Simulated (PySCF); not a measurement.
## Steps of a relaxation of Nd(HCOO)3

Nd(HCOO)3 (singlet in the valence; each metal's 4f electrons, 3 of them, lie in its core potential, out of spins and levels; a saddle point, relaxed within its symmetry). PySCF 2.14.0, RKS PBE0, Nd lcecp-1-SVP with ECP49, O def2-SVP, C def2-SVP, H def2-SVP; non-relativistic Hamiltonian with scalar-relativistic core potentials where named; density fitting; no spin-orbit coupling. Origin of the start: template. Columns: position (Å) and force (eV/Å). Energies are counted from the last step; some of the 6 steps are shown. Forces carry noise of the integration grid, about 0.01 to 0.03 eV/Å.

Run from Python with OMP_NUM_THREADS=4. Where DIIS fails, smearing, a level shift and second-order steps follow.
It took 2.7 min on 4 threads of Intel(R) Xeon(R) Processor @ 2.50GHz (Skylake/Cascade Lake), with other jobs on the host, from the converged density of the start.

```xyz
13
step 0  E = 0.376 eV
Nd    0.0000    0.0000    0.0000     0.00    0.00    0.00
O     2.2700    0.0000    1.1000    -0.43    0.00   -0.26
O     2.2700    0.0000   -1.1000    -0.43    0.00    0.26
C     2.8900    0.0000    0.0000    -1.08    0.00    0.00
H     3.9900    0.0000    0.0000     0.33    0.00    0.00
O    -1.1350    1.9659    1.1000     0.22   -0.38   -0.27
O    -1.1350    1.9659   -1.1000     0.22   -0.38    0.27
C    -1.4450    2.5028    0.0000     0.54   -0.94    0.00
H    -1.9950    3.4555    0.0000    -0.17    0.29    0.00
O    -1.1350   -1.9659    1.1000     0.22    0.38   -0.27
O    -1.1350   -1.9659   -1.1000     0.22    0.38    0.27
C    -1.4450   -2.5028    0.0000     0.54    0.94    0.00
H    -1.9950   -3.4555    0.0000    -0.17   -0.29    0.00
```

```xyz
13
step 2  E = 0.011 eV
Nd    0.0000    0.0000    0.0000     0.00    0.00    0.00
O     2.1470    0.0000    1.1001     0.01    0.00   -0.10
O     2.1470    0.0000   -1.1001     0.01    0.00    0.10
C     2.7641    0.0000    0.0000     0.05    0.00    0.00
H     3.8840    0.0000    0.0000    -0.29    0.00    0.00
O    -1.0735    1.8594    1.1001     0.00    0.00   -0.10
O    -1.0735    1.8594   -1.1001     0.00    0.00    0.10
C    -1.3821    2.3938    0.0000    -0.03    0.04    0.00
H    -1.9420    3.3636    0.0000     0.15   -0.26    0.00
O    -1.0735   -1.8594    1.1001     0.00    0.00   -0.10
O    -1.0735   -1.8594   -1.1001     0.00    0.00    0.10
C    -1.3821   -2.3938    0.0000    -0.03   -0.04    0.00
H    -1.9420   -3.3636    0.0000     0.15    0.26    0.00
```

```xyz
13
step 3  E = 0.001 eV
Nd    0.0000    0.0000    0.0000     0.00    0.00    0.00
O     2.1292    0.0000    1.0986    -0.02    0.00    0.11
O     2.1292    0.0000   -1.0986    -0.02    0.00   -0.11
C     2.7433    0.0000    0.0000     0.14    0.00    0.00
H     3.8561    0.0000    0.0000    -0.06    0.00    0.00
O    -1.0646    1.8440    1.0986     0.01   -0.02    0.10
O    -1.0646    1.8440   -1.0986     0.01   -0.02   -0.10
C    -1.3717    2.3758    0.0000    -0.07    0.12    0.00
H    -1.9281    3.3395    0.0000     0.03   -0.05    0.00
O    -1.0646   -1.8440    1.0986     0.01    0.02    0.10
O    -1.0646   -1.8440   -1.0986     0.01    0.02   -0.10
C    -1.3717   -2.3758    0.0000    -0.07   -0.12    0.00
H    -1.9280   -3.3395    0.0000     0.03    0.05    0.00
```

**Question.** Where does the relaxation end?

**Answer.** It converges at step 5 in D3h:
```xyz
13
step 5  E = 0
Nd    0.0000    0.0000    0.0000
O     2.1315    0.0000    1.1000
O     2.1315    0.0000   -1.1000
C     2.7459    0.0000    0.0000
H     3.8566    0.0000    0.0000
O    -1.0657    1.8459    1.1000
O    -1.0657    1.8459   -1.1000
C    -1.3729    2.3780    0.0000
H    -1.9283    3.3399    0.0000
O    -1.0657   -1.8459    1.1000
O    -1.0657   -1.8459   -1.1000
C    -1.3729   -2.3780    0.0000
H    -1.9283   -3.3399    0.0000
```

**Question.** How did the contacts change?

**Answer.** 
```json
{"contact": "Nd1–O2 (HCOO)", "start (Å)": "2.522", "end (Å)": "2.399"}
{"contact": "Nd1–O6 (HCOO)", "start (Å)": "2.522", "end (Å)": "2.399"}
{"contact": "Nd1–O10 (HCOO)", "start (Å)": "2.522", "end (Å)": "2.399"}
```


An lcecp potential fixes the number of 4f electrons, so in runs with it no electron can move into or out of that shell.
